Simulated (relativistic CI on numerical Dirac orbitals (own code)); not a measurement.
Calculated levels, Sg⁴⁴⁺

These numbers are calculated, not measured: Dirac-Coulomb-Breit CI, separate exchange-only KLI orbitals for each configuration, model QED (radiative potential, 1s self-energy scaled to tabulated hydrogen-like ionisation energies), unscaled Slater integrals (own radial code, finite nucleus).

CI space (outside the closed core [Kr] 4d10): 4f¹⁴5s², 4f¹⁴5s5p, 4f¹⁴5s5d, 4f¹⁴5s5f, 4f¹⁴5s5g, 4f¹⁴5p5d, 4f¹³5s²5p, 4f¹⁴5p², 4f¹³5p³, 4f¹⁴5d², 4f¹³5p5d², 4f¹⁴5f², 4f¹³5p5f², 4f¹⁴5p5f, 4f¹³5p²5f. Double excitations out of closed p, d and f shells are left out; levels of such configurations are missing from the list, as are those of other unlisted configurations, and high levels can miss mixing partners.

```
No.  Configuration  Term  J   E (Ry)    %  Lifetime (s)         jj configuration (%)
  1        4f¹⁴5s²    ¹S  0   0.0000  100                               closed (100)
  2       4f¹⁴5s5p   ³P°  0   6.5310  100                             5s 5p1/2 (100)
  3       4f¹⁴5s5p   ³P°  1   7.0536   71      2.89e-11               5s 5p1/2 (100)
  4        4f¹⁴5p²    ³P  0  14.7454   68      5.43e-12                5p1/2^2 (100)
  5       4f¹⁴5s5p   ³P°  2  20.5722  100      2.43e-08               5s 5p3/2 (100)
  6       4f¹⁴5s5p   ¹P°  1  21.5443   71      3.70e-13               5s 5p3/2 (100)
  7        4f¹⁴5p²    ³P  1  28.2886  100      4.81e-13            5p1/2 5p3/2 (100)
  8        4f¹⁴5p²    ¹D  2  28.3946   64      7.38e-13             5p1/2 5p3/2 (97)
  9      4f¹³5s²5p    ³D  3  30.1557   56      1.84e-08          4f7/2^7 5p1/2 (100)
 10      4f¹³5s²5p    ³G  4  30.2012   42      2.23e-03          4f7/2^7 5p1/2 (100)
 11       4f¹⁴5s5d    ³D  1  32.0488  100      2.97e-13               5s 5d3/2 (100)
 12      4f¹³5s²5p    ³G  3  32.1479   74      1.57e-07  4f5/2^5 4f7/2^8 5p1/2 (100)
 13       4f¹⁴5s5d    ³D  2  32.2000   31      5.96e-13   4f5/2^5 4f7/2^8 5p1/2 (56)
 14       4f¹⁴5s5d    ³D  2  32.3795   42      4.71e-13                5s 5d3/2 (54)
 15       4f¹⁴5s5d    ³D  3  34.5213  100      1.26e-12               5s 5d5/2 (100)
 16       4f¹⁴5s5d    ¹D  2  34.9788   70      1.08e-12                5s 5d5/2 (96)
 17       4f¹⁴5p5d   ³F°  2  38.9822   75      8.00e-12            5p1/2 5d3/2 (100)
 18       4f¹⁴5p5d   ³D°  1  39.9988   52      2.22e-13            5p1/2 5d3/2 (100)
 19       4f¹⁴5p5d   ³P°  2  42.0069   48      1.16e-12            5p1/2 5d5/2 (100)
 20       4f¹⁴5p5d   ³F°  3  42.0377   50      1.49e-12             5p1/2 5d5/2 (99)
 21        4f¹⁴5p²    ³P  2  42.4114   64      2.50e-13                 5p3/2^2 (99)
 22        4f¹⁴5p²    ¹S  0  42.9194   68      2.69e-13                5p3/2^2 (100)
 23      4f¹³5s²5p    ³G  5  44.1938  100      2.37e-08          4f7/2^7 5p3/2 (100)
 24      4f¹³5s²5p    ¹D  2  44.2481   54      1.32e-09           4f7/2^7 5p3/2 (99)
 25      4f¹³5s²5p    ¹F  3  44.3630   43      6.57e-09          4f7/2^7 5p3/2 (100)
 26      4f¹³5s²5p    ³F  4  44.4914   71      2.27e-08          4f7/2^7 5p3/2 (100)
 27      4f¹³5s²5p    ³D  1  46.0762  100      2.07e-09  4f5/2^5 4f7/2^8 5p3/2 (100)
 28      4f¹³5s²5p    ³G  4  46.2563   53      2.34e-08  4f5/2^5 4f7/2^8 5p3/2 (100)
 29      4f¹³5s²5p    ³F  2  46.3622   54      3.01e-09   4f5/2^5 4f7/2^8 5p3/2 (99)
 30      4f¹³5s²5p    ³F  3  46.4667   49      1.97e-08  4f5/2^5 4f7/2^8 5p3/2 (100)
 31       4f¹⁴5s5f   ³F°  2  48.1886  100      7.31e-13               5s 5f5/2 (100)
 32       4f¹⁴5s5f   ³F°  3  48.2107   70      9.46e-13                5s 5f5/2 (96)
 33       4f¹⁴5s5f   ³F°  4  48.8192  100      1.17e-12               5s 5f7/2 (100)
 34       4f¹⁴5s5f   ¹F°  3  49.0799   68      1.01e-12                5s 5f7/2 (96)
 35       4f¹⁴5p5d   ³D°  2  53.3651   51      1.91e-13             5p3/2 5d3/2 (99)
 36       4f¹⁴5p5d   ³P°  0  53.5379  100      1.96e-13            5p3/2 5d3/2 (100)
 37       4f¹⁴5p5d   ³P°  1  53.6408   60      1.93e-13             5p3/2 5d3/2 (99)
 38       4f¹⁴5p5d   ³F°  3  53.7452   48      1.81e-13             5p3/2 5d3/2 (94)
 39       4f¹⁴5p5f    ³G  3  55.2264   73      7.45e-13             5p1/2 5f5/2 (99)
 40       4f¹⁴5p5d   ³F°  4  55.3817  100      4.81e-13            5p3/2 5d5/2 (100)
 41       4f¹⁴5p5f    ³F  2  55.6385   46      7.43e-13             5p1/2 5f5/2 (99)
 42       4f¹⁴5p5d   ³P°  2  55.7786   46      3.96e-13             5p3/2 5d5/2 (99)
 43       4f¹⁴5p5f    ³G  4  56.1099   42      1.22e-12             5p1/2 5f7/2 (98)
 44       4f¹⁴5p5f    ³D  3  56.1318   53      9.48e-13            5p1/2 5f7/2 (100)
 45       4f¹⁴5p5d   ³D°  3  56.5364   59      2.85e-13             5p3/2 5d5/2 (96)
 46       4f¹⁴5p5d   ¹P°  1  56.7068   65      3.54e-13             5p3/2 5d5/2 (99)
 47   4f¹³5p³(2P°)    ³G  5  59.2893   52                         4f7/2^7 5p3/2 (99)
 48   4f¹³5p³(2P°)    ³D  2  59.3469   31                         4f7/2^7 5p3/2 (99)
 49   4f¹³5p³(4S°)    ³F  3  59.4504   35                         4f7/2^7 5p3/2 (99)
 50   4f¹³5p³(2P°)    ³F  4  59.5814   50                         4f7/2^7 5p3/2 (99)
 51   4f¹³5p³(2P°)    ³D  1  61.2210   60                 4f5/2^5 4f7/2^8 5p3/2 (99)
 52   4f¹³5p³(2P°)    ³G  4  61.4009   27                 4f5/2^5 4f7/2^8 5p3/2 (99)
 53   4f¹³5p³(2P°)    ³F  2  61.4991   47                 4f5/2^5 4f7/2^8 5p3/2 (99)
 54   4f¹³5p³(2P°)    ³F  3  61.6028   33                 4f5/2^5 4f7/2^8 5p3/2 (98)
 55       4f¹⁴5s5g    ³G  4  61.6704   87      1.47e-12                5s 5g7/2 (87)
 56       4f¹⁴5s5g    ³G  3  61.6880   98      1.25e-12                5s 5g7/2 (98)
 57       4f¹⁴5s5g    ³G  5  61.7265  100      1.67e-12               5s 5g9/2 (100)
 58       4f¹⁴5s5g    ¹G  4  61.9543   86      1.42e-12                5s 5g9/2 (86)
 59        4f¹⁴5d²    ³F  2  64.5722   72      1.49e-13                 5d3/2^2 (99)
 60        4f¹⁴5d²    ³P  0  65.0909   68      1.46e-13                 5d3/2^2 (99)
 61        4f¹⁴5d²    ³F  3  66.8789   97      2.55e-13             5d3/2 5d5/2 (97)
 62        4f¹⁴5d²    ¹G  4  67.0697   71      2.81e-13             5d3/2 5d5/2 (90)
 63        4f¹⁴5d²    ³P  2  67.1122   47      2.46e-13             5d3/2 5d5/2 (97)
 64        4f¹⁴5d²    ³P  1  67.2596  100      2.35e-13            5d3/2 5d5/2 (100)
 65        4f¹⁴5d²    ³F  4  69.0828   65      8.26e-13                 5d5/2^2 (76)
 66       4f¹⁴5p5f    ³F  3  69.3163   40      2.92e-13             5p3/2 5f5/2 (95)
 67       4f¹⁴5p5f    ³F  2  69.3616   30      4.10e-13             5p3/2 5f5/2 (53)
 68       4f¹⁴5p5f    ³D  1  69.6141  100      2.96e-13            5p3/2 5f5/2 (100)
 69       4f¹⁴5p5f    ³G  4  69.6929   49      2.76e-13             5p3/2 5f5/2 (71)
 70       4f¹⁴5p5f    ³D  2  69.7295   42      3.79e-13             5p3/2 5f5/2 (43)
```

Energies count from the lowest computed level; ° marks odd parity; lifetimes are radiative, by E1, M1, E2, M2, E3 decay to levels of this space only; some are left blank where a channel outside the calculation adds to the decay or the decay crosses a small, uncertain gap. Percentages are summed over parent terms; the parents shown are those of the largest component, closed shells are left out there. Filled j subshells are mostly left out of the jj labels.

The mean weight of the leading LS term, summed over parents, in these 70 levels is 66 %, and that of the leading jj configuration (from the same eigenvectors) 95 %, so jj coupling describes them better and the LS labels are nominal.

At this charge energies of transitions that change n are usually good to better than 1 %, and those within a shell (Δn = 0) to a few per cent.

LS names give the leading component of a level, which can be under half, so a name can repeat, a term be missing and a line seem to break the LS rules.

Run time: the run behind this took 2.9 s of wall time on one thread of Arm Neoverse N1. The host was shared, so the time is rough.
